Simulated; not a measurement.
Computed with an electronic-structure code on PBE0-D4/def2-TZVP structures; ΔE is electronic, products minus reactants. CBS: MP2 limit from def2 TZ/QZ plus the TZ coupled-cluster correction, frozen cores. This one scheme is used for every species. Functionals use def2-TZVPP. B3LYP here is the variant with VWN-RPA as its local correlation; programs differ in this. HSE06 is defined as in plane-wave codes.

`F[SiH](F)C(F)(F)F` + CH₃SH → `CSC(F)(F)F` + `F[SiH2]F`  (substitution at a C–Si bond)

```
             level  ΔE (kJ/mol)  difference from CCSD(T)/CBS
            B97M-V          2.4                         -2.7
           PBE0-D4          5.7                          0.6
          B3LYP-D4          9.4                          4.3
        r2SCANh-D4          4.0                         -1.1
          HSE06-D4          5.8                          0.7
           ωB97M-V          5.3                          0.2
               PBE          7.6                          2.5
              BLYP         12.2                          7.1
            r2SCAN          4.3                         -0.8
           r2SCAN0          3.7                         -1.4
             HSE06          6.1                          1.0
       HF/def2-SVP          8.0                          2.9
   CCSD/def2-TZVPP          8.5                          3.4
CCSD(T)/def2-TZVPP          6.5                          1.4
     HF/def2-QZVPP          8.2                          3.1
      HF/CBS(def2)          8.2                          3.1
       CCSD(T)/CBS          5.1                            0
```

Largest T1 diagnostic among the species: 0.013.

From BLYP to BHLYP (50 % exact exchange), in def2-TZVPP and without D4, ΔE moves by −4.5 kJ/mol. At CCSD(T), def2-SVP lies −5.4 kJ/mol from the extrapolated value and def2-TZVPP +1.4 kJ/mol.

CCSD(T)/CBS has its own doubt, a few kJ/mol and more with outer-core shells, so smaller differences from it don't rank the levels.

Wall-clock times of runs on species here (5 to 9 atoms): PBE0-D4/def2-TZVPP single point (4 runs), 0.35 to 2.9 s each; r2SCANh-D4/def2-TZVPP single point (4 runs), 0.65 to 4.7 s each; B97M-V/def2-TZVPP single point (4 runs), 0.9 to 7 s each; PBE0-D4/def2-TZVP relaxation (4 runs), 2.6 to 28 s each; MP2/def2-QZVPP single point (2 runs), 16 to 19 s each; CCSD(T)/def2-TZVPP single point (4 runs), 1.4 s to 4.8 min each. They ran on 4 threads of various AMD EPYC, Arm Neoverse and Intel Xeon processors. The hosts were shared, and the program was a development build.
